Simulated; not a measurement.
The numbers below are computed, except where a source is named.
The lawrencium ion Lr+, configuration [Rn] 5f14 7s2.

Level of theory: Dirac Kohn-Sham, PBE, spin-unpolarised, spherical densities, point nucleus (a radial shooting solver on a logarithmic mesh with Libxc functionals).

Energy parts (Ry):
part                        energy
total                  -75570.6555
kinetic                100508.6470
electron-nucleus      -202500.2352
Hartree                 27611.4113
exchange-correlation    -1190.4786

Orbitals (lengths in bohr, moments of r in powers of bohr; r(max) is where P^2 peaks; r(90%) holds 90 % of the orbital's charge):
orbital  occ.  eigenvalue (Ry)       <r^4>  r(90%)    r(max)   <1/r>
1s1/2       2        -11308.19   1.034e-07  0.0214  0.006450   154.8
2s1/2       2        -2209.411  0.00001317  0.0750   0.04032   40.21
2p1/2       2        -2135.956   7.258e-06  0.0643   0.02769   39.97
2p3/2       4        -1632.761  0.00001721  0.0801   0.03820   26.01
3s1/2       2        -577.2008   0.0004695   0.183    0.1148   14.34
3p1/2       2        -544.2216   0.0003903   0.175    0.1056   14.19
3p3/2       4        -424.8636   0.0007290   0.204    0.1261   10.47
3d3/2       4        -375.8836   0.0004476   0.181   0.09608   10.38
3d5/2       6        -353.5822   0.0005295   0.189    0.1013   9.734
4s1/2       2        -156.6876    0.009048   0.380    0.2545   6.131
4p1/2       2        -141.4323    0.008975   0.380    0.2498   6.000
4p3/2       4        -108.6015     0.01552   0.435    0.2882   4.732
4d3/2       4        -85.41244     0.01527   0.435    0.2746   4.561
4d5/2       6        -79.71041     0.01758   0.451    0.2850   4.333
4f5/2       6        -49.15667     0.01575   0.440    0.2365   4.103
4f7/2       8        -47.54514     0.01683   0.447    0.2409   4.017
5s1/2       2        -37.08092      0.1432   0.754    0.5147   2.793
5p1/2       2        -30.70786      0.1639   0.781    0.5242   2.673
5p3/2       4        -21.99100      0.2881   0.899    0.5999   2.182
5d3/2       4        -12.89276      0.4303   0.996    0.6309   1.964
5d5/2       6        -11.62140      0.5063    1.04    0.6541   1.870
6s1/2       2         -5.77053       3.420    1.67     1.072   1.159
6p1/2       2         -3.83887       5.446    1.88     1.156   1.031
6p3/2       4         -2.47790       12.32    2.30     1.379  0.8155
5f5/2       6         -1.53463       2.829    1.55    0.7561   1.367
5f7/2       8         -1.33971       3.407    1.61    0.7726   1.322
7s1/2       2         -0.84324       193.3    4.61     2.772  0.3951

The highest occupied level is 7s1/2 at -11.473 eV. For comparison, the ionisation energy in NIST's Atomic Spectra Database is 14.54 eV (theoretical). In exact Kohn-Sham theory the highest level is minus the ionisation energy, but local and semilocal functionals leave it too shallow, through self-interaction and a potential that decays too fast; potentials with the right tail come closer. Summed over all electrons, <r^2> = 70.09 bohr^2, which gives a Langevin (diamagnetic) susceptibility term of -55.5 x 10^-6 cm^3/mol.

The run behind this took 0.22 s on one thread (processor not recorded).
